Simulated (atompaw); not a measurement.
**An all-electron radial function and its pseudo partner (einsteinium)**

Columns: radius, all-electron u(r) and pseudo u(r) of the 7p shell (level -1.38 eV) of einsteinium in the configuration [Xe] 4f14 5d10 5f11 6s2 6p6 6d0 7s1.5 7p0.5; LDA (PW92), scalar-relativistic, PAW (atompaw) scheme, atompaw 4.2.0.5.

```csv
r (bohr),all-electron,pseudo
0.112,0.0466,-0.0021
0.223,-0.0683,-0.0083
0.335,-0.0113,-0.0182
0.446,0.0810,-0.0310
0.558,0.1003,-0.0459
0.669,0.0566,-0.0617
0.781,-0.0129,-0.0775
0.892,-0.0793,-0.0917
1.004,-0.1305,-0.1035
1.115,-0.1619,-0.1115
1.227,-0.1750,-0.1151
1.338,-0.1727,-0.1135
1.450,-0.1585,-0.1064
1.562,-0.1354,-0.0935
1.673,-0.1065,-0.0754
1.785,-0.0733,-0.0522
1.896,-0.0382,-0.0251
2.008,-0.0018,0.0055
2.119,0.0343,0.0379
2.231,0.0702,0.0716
2.342,0.1046,0.1050
2.454,0.1379,0.1379
2.565,0.1692,0.1692
2.677,0.1989,0.1989
2.788,0.2265,0.2265
2.900,0.2524,0.2524
```

How many radial nodes do the two functions have?

The all-electron 7p function has n − l − 1 = 5 (the table is too coarse to show those close to the nucleus); the pseudo-wave has 1, since 1 lower shell of the same l stays in the valence.

Is the pseudo-wave norm-conserving?

No, it belongs to a PAW set: the norm inside the radius is not constrained, and the difference is carried by the augmentation charge.

Time and hardware: the atompaw run behind this took 16 s on one thread (processor not recorded).
